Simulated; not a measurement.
**Cost against result**

Saddle point of C2H9NSi, closed shell (C₂H₉NSi (CC[SiH2]N) → SiNH₃ ([NH][SiH2]) + C₂H₆ (CC); bonds formed: C2–H5; bonds broken: Si1–C2, N4–H5), PBE0-D4/def2-TZVP structure:

Si1  (-1.244, 0.266, 0.773)
C2  (0.647, -0.457, 0.200)
C3  (0.913, -0.587, -1.290)
N4  (-0.746, 1.811, 0.644)
H5  (0.326, 0.785, 0.445)
H6  (-1.497, -0.453, 2.062)
H7  (-2.034, -0.463, -0.267)
H8  (1.561, -0.356, 0.795)
H9  (0.195, -1.377, 0.612)
H10  (-0.018, -0.725, -1.843)
H11  (1.565, -1.435, -1.512)
H12  (1.390, 0.316, -1.675)
H13  (-1.057, 2.673, 1.058)
(Å)

Barriers are electronic and count from the start structure reached by relaxing down the imaginary mode.

Computed with an electronic-structure code (basis: as named in each row); correlated methods freeze the cores. B3LYP uses VWN-RPA correlation. Extrapolation: Hartree–Fock as exp(−7.88 √X), correlation as X^−2.97.

Times are rough, for one single point on 4 threads of a shared host (Arm Neoverse V2).

The estimate by CCSD(T) at an estimated basis limit (MP2 extrapolated from triple and quadruple zeta, plus CCSD(T) − MP2 in triple zeta) is 3.581 eV.

```
      method       basis  time (s)  barrier (eV)  method less estimate
          HF      STO-3G   under 1         7.724                 4.143
      PBE-D4      STO-3G   under 1         5.716                 2.135
       SPW92    def2-SVP   under 1         3.165                -0.417
    B3LYP-D4       6-31G   under 1         4.317                 0.736
      PBE-D4    def2-SVP   under 1         3.322                -0.260
     PBE0-D4    def2-SVP   under 1         3.594                 0.013
       SPW92  def2-TZVPP         1         3.068                -0.513
      PBE-D4  def2-TZVPP         2         3.229                -0.353
     BLYP-D4  def2-TZVPP         2         3.359                -0.222
    B3LYP-D4  def2-TZVPP         2         3.550                -0.031
    BHLYP-D4  def2-TZVPP         2         3.834                 0.253
     PBE0-D4  def2-TZVPP         2         3.475                -0.106
CAM-B3LYP-D4  def2-TZVPP         3         3.645                 0.064
     wB97M-V    def2-SVP         3         3.695                 0.114
     CCSD(T)    def2-SVP         4         3.855                 0.274
   r2SCAN-D4  def2-TZVPP         4         3.406                -0.175
  r2SCAN0-D4  def2-TZVPP         4         3.573                -0.009
      B2PLYP  def2-TZVPP         5         3.578                -0.003
    PBE-QIDH  def2-TZVPP         5         3.609                 0.028
  RPA on PBE  def2-TZVPP         6         3.593                 0.012
     wB97X-V  def2-TZVPP         6         3.654                 0.073
     wB97M-V  def2-TZVPP         7         3.583                 0.001
      B97M-V  def2-TZVPP         8         3.537                -0.044
         MP2  def2-QZVPP        22         3.502                -0.079
     CCSD(T)  def2-TZVPP       120         3.628                 0.047
```

All methods are single points on the PBE0-D4 structures.

T1 diagnostic: at most 0.016.

Labels in which every atom is bracketed show which atoms are joined, not bond orders.
